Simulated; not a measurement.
Reactions of CH$_{2}$BF$_{3}$O$_{2}$Se, SMILES `OB(O)[Se]C(F)(F)F`.

Program: an electronic-structure code. Geometries: PBE0-D4/def2-TZVP. ΔE: electronic, gas phase. CCSD(T)/CBS adds triple-zeta CCSD(T) − MP2 to the extrapolated MP2 energy (def2 sets, frozen cores). This one scheme is used for every species. def2 core potentials past Kr. For Se, Te outer-core shells are correlated without core-valence functions, which leaves a few kJ/mol of doubt a bond. Scalar relativity is left out up to krypton. One conformer a species, not always the lowest.

(1) Order these by ΔE at CCSD(T)/CBS, lowest first. (Best estimate.)
A. `OB(O)[Se]C(F)(F)F` + H₂ → `OBO` + `FC(F)(F)[SeH]`
B. `OB(O)[Se]C(F)(F)F` + `C[SiH2]C` → `C[SiH2]B(O)O` + `C[Se]C(F)(F)F`
C. `OB(O)[Se]C(F)(F)F` + thiophene → `FC(F)(F)[SeH]` + `OB(O)c1cccs1`
D. `OB(O)[Se]C(F)(F)F` + `CCS` → `CCSB(O)O` + `FC(F)(F)[SeH]`
E. `OB(O)[Se]C(F)(F)F` + ethane → `CC[Se]B(O)O` + trifluoromethane
F. `OB(O)[Se]C(F)(F)F` + `[CH3][ZnH]` → `[CH3][Zn][Se]C(F)(F)F` + `OBO`
G. `OB(O)[Se]C(F)(F)F` + `CC[TeH]` → `CC[Te]B(O)O` + `FC(F)(F)[SeH]`
H. `OB(O)[Se]C(F)(F)F` + CH₄ → `C[Se]C(F)(F)F` + `OBO`

Largest T1 diagnostic: 0.014, for `[CH3][ZnH]`.

Results:

(1) F (-18.1 kcal/mol), E (-5.8 kcal/mol), D (-1.1 kcal/mol), G (+3.8 kcal/mol), C (+6.2 kcal/mol), A (+8.6 kcal/mol), H (+22.7 kcal/mol), B (+29.4 kcal/mol).

Wall times of runs on species here: PBE0-D4/def2-TZVP vibrational analysis (12 runs), 0.15 s to 3.2 min each. They ran on 2 to 4 threads of various AMD EPYC, Arm Neoverse and Intel Xeon processors (where recorded), plus one NVIDIA H100 GPU for one of the runs. Some shared hosts and GPUs; development build.
